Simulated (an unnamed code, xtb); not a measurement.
**Relative energy of two isomers of C5H9BS**

Structure I: `CBC1=CSCC1`, a singlet. Structure II: `CCC#CBSC`, a singlet. Both are isolated molecules in the gas phase, relaxed with r2SCAN-D4/def2-SVP; the shapes shown needn't be the lowest conformers.

I (Å):

```tsv
atom	x (Å)	y (Å)	z (Å)
C	-1.8424	-0.1330	1.9740
C	0.4987	0.6503	0.7766
C	1.3607	1.6507	0.4261
C	2.4070	-0.5866	-0.1984
C	0.9193	-0.6768	0.1644
B	-0.7651	0.9427	1.5948
S	2.7558	1.2021	-0.5049
H	-2.8439	0.2008	1.6464
H	-1.6680	-1.1466	1.5806
H	-1.9234	-0.2004	3.0752
H	-0.9279	2.0886	1.9705
H	1.2206	2.7077	0.6726
H	2.6851	-1.1637	-1.0918
H	3.0537	-0.8996	0.6377
H	0.7402	-1.5315	0.8370
H	0.3131	-0.8596	-0.7441
```

II (Å):

```xyz
16

C    -0.2272   -3.1234    2.0524
C    -0.4874   -1.7136    2.5955
C    -0.0510   -0.6489    1.7074
C     0.3258    0.2303    0.9383
C     1.8768    2.4934   -2.3309
B     0.7831    1.3261    0.0093
S     1.4702    0.8808   -1.5767
H    -0.5794   -3.8821    2.7676
H     0.8472   -3.2836    1.8782
H    -0.7504   -3.2777    1.0971
H     0.0123   -1.5830    3.5735
H    -1.5656   -1.5774    2.8011
H     0.7000    2.4969    0.2996
H     2.6464    3.0109   -1.7426
H     0.9796    3.1222   -2.4051
H     2.2650    2.2960   -3.3389
```

Runs give these differences E(II) − E(I): GFN2-xTB +0.453 eV; HF/STO-3G +0.766 eV (at GFN2-xTB geometries); r2SCAN-D4/def2-SVP//GFN2-xTB +0.427 eV.

Task: Estimate E(II) − E(I) at the level CCSD(T)/def2-SVP + ΔMP2/def2-TZVPP.

Result: Calculated at CCSD(T)/def2-SVP + ΔMP2/def2-TZVPP: E(II) − E(I) = +0.333 eV, so structure I lies lower.

How the difference moves with the method:

| level | geometry | E(II) − E(I) (eV) | departure from the last row (eV) | job, with rough time for the two |
| --- | --- | --- | --- | --- |
| GFN2-xTB | GFN2-xTB | +0.453 | +0.119 | optimisation |
| HF/STO-3G | GFN2-xTB | +0.766 | +0.433 | single point, 0.34 s |
| r2SCAN-D4/def2-SVP//GFN2-xTB | GFN2-xTB | +0.427 | +0.094 | single point, 3.3 s |
| r2SCAN-D4/def2-SVP | r2SCAN-D4/def2-SVP | +0.457 | +0.124 | optimisation, 2.8 min |
| HF/def2-SVP | r2SCAN-D4/def2-SVP | +0.064 | −0.270 | part of the CCSD(T) run |
| MP2/def2-SVP | r2SCAN-D4/def2-SVP | +0.230 | −0.103 | part of the CCSD(T) run |
| CCSD(T)/def2-SVP | r2SCAN-D4/def2-SVP | +0.233 | −0.100 | single point |
| CCSD(T)/def2-SVP + ΔMP2/def2-TZVPP | r2SCAN-D4/def2-SVP | +0.333 |  | single point, 70 s |

As drawn, II has 1 C≡C, 1 B–S in place of 1 C–B, 1 C=C, 1 C–S. Structure I has a 5-membered ring, II no ring.

The levels shown agree on the order. The largest departure from CCSD(T)/def2-SVP + ΔMP2/def2-TZVPP is that of HF/STO-3G, 0.433 eV. The last row adds to CCSD(T) the change of the MP2 difference between the two basis sets, here +0.100 eV.

With thermal terms from frequencies at re-optimised GFN2-xTB minima (ideal gas, soft modes damped towards free rotors, one conformer each, 298.15 K, 1 atm): the zero-point term adds −0.043 eV; ΔH is +0.333 and ΔG +0.228 eV.

The correlated steps freeze 11 core orbitals. Codes used: unnamed code, xtb 6.7.1; the last row on 4 threads of Arm Neoverse V2 on a shared host.
